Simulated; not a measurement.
A set of 12 reactions (group exchange), with CCSD(T)/CBS values in kJ/mol:

| reaction | ΔE |
| --- | --- |
| `C[N]([GeH3])[SiH](O)F` + `CCSSC` → `CCSSCC` + `O[SiH](F)[NH][GeH3]` | -45.8 |
| `CN[CH2][AlH][NH2]` + `[SiH3][SiH2]Cl` → `[NH2][AlH][SiH2][SiH2]Cl` + `CNC` | -39.3 |
| `CC(N)CN` + CH₄ → `CC(C)CN` + NH₃ | -19.2 |
| `O=C[O][SnH3]` + `CC([SiH3])CO` → `C[CH]([SiH3])[SnH3]` + `O=COCO` | 67.6 |
| `C[CH2][SnH2][F]` + `N[SiH]` → `CC[Si]N` + `[F][SnH3]` | -2.7 |
| `N[SiH](O)BO` + `CCBr` → `OBCBr` + `C[SiH](N)O` | -83.7 |
| `C=[CH][SnH2][F]` + `C[SiH2]F` → `F[SiH2][CH2][SnH2][F]` + `C=C` | -13.3 |
| `C[CH2][Ge][NH2]` + `CC` → `C[CH2][Ge][CH2]C` + NH₃ | 98.8 |
| `[SiH3][NH][AlH][Cl]` + `F[SiH3]` → `F[SiH2][AlH][NH][SiH3]` + HCl | 176.1 |
| `[OH][SnH]([OH])[Br]` + CH₄ → `[CH3][SnH]([OH])[Br]` + H₂O | 34.0 |
| `CBO[SiH2]F` + `C=NC=O` → `C=NBC` + `O=CO[SiH2]F` | 18.2 |
| `C=N[SiH2]C` + `B[SiH2]B` → `B[SiH](B)[SiH2]C` + `C=N` | 19.8 |

Calculated with an electronic-structure code (gas phase, PBE0-D4/def2-TZVP geometries, no zero-point term in ΔE). CCSD(T)/CBS is the MP2 limit (def2-TZVPP, def2-QZVPP) plus CCSD(T) − MP2 in def2-TZVPP, frozen cores. This one scheme is used for every species. DFT in def2-TZVPP. B3LYP here is the variant with VWN-RPA as its local correlation; programs differ in this. def2 core potentials past Kr. For Br, Ge, Sn outer-core shells are correlated without core-valence functions, which leaves a few kJ/mol of doubt a bond. Scalar relativity is left out up to krypton. Each species was taken in one conformer, which may not be the lowest.

(1) Give the mean, mean absolute and largest difference (level minus CCSD(T)/CBS, kJ/mol) for: r2SCAN-D4, PBE0-D4, B3LYP-D4, ωB97X-V, ωB97M-V, PBE, r2SCAN, HF/def2-TZVPP, SCS-MP2/def2-TZVPP, HF/def2-QZVPP, MP2/def2-QZVPP, SCS-MP2/def2-QZVPP, HF/CBS(def2), MP2/CBS(def2). (Estimate.)

The largest T1 diagnostic in the set is 0.017, for `O=C[O][SnH3]` (customary mark 0.02).

CCSD(T)/CBS is a level of theory with its own doubt, and the functionals carry their triple-zeta basis error, so these figures describe this set and don't rank the functionals.

Results:

(1) Computed: 
```csv
level,mean,mean absolute,largest
r2SCAN-D4,-0.8,5.6,-13.7
PBE0-D4,-4.1,6.4,-14.3
B3LYP-D4,1.0,4.4,-9.3
ωB97X-V,1.8,3.8,7.1
ωB97M-V,1.1,4.0,-7.5
PBE,-2.9,9.4,-19.8
r2SCAN,-0.3,5.5,-13.6
HF/def2-TZVPP,9.5,10.3,36.6
SCS-MP2/def2-TZVPP,3.5,3.9,11.1
HF/def2-QZVPP,10.0,10.9,37.9
MP2/def2-QZVPP,1.1,2.8,11.8
SCS-MP2/def2-QZVPP,3.8,4.0,11.9
HF/CBS(def2),10.0,11.0,38.1
MP2/CBS(def2),1.1,3.0,12.5
```

Wall times of runs on species here (2 to 16 atoms): PBE0-D4/def2-TZVPP single point (46 runs), 0.2 to 20 s each on 2 to 4 threads, plus one NVIDIA H100 GPU for 4 of the runs; B97M-V/def2-TZVPP single point (36 runs), 0.55 to 20 s each on 2 to 4 threads, plus one NVIDIA H100 GPU for 2 of the runs; MP2/def2-QZVPP single point (37 runs), 3.6 to 48 s each on 2 to 4 threads, plus one NVIDIA H100 GPU for 7 of the runs; PBE0-D4/def2-TZVP vibrational analysis (36 runs), 0.8 s to 4.2 min each on 2 to 4 threads, plus one NVIDIA H100 GPU for 4 of the runs. They ran on various AMD EPYC, Arm Neoverse and Intel Xeon processors (where recorded). Some hosts and some GPUs were shared with other jobs. The program was a development build.
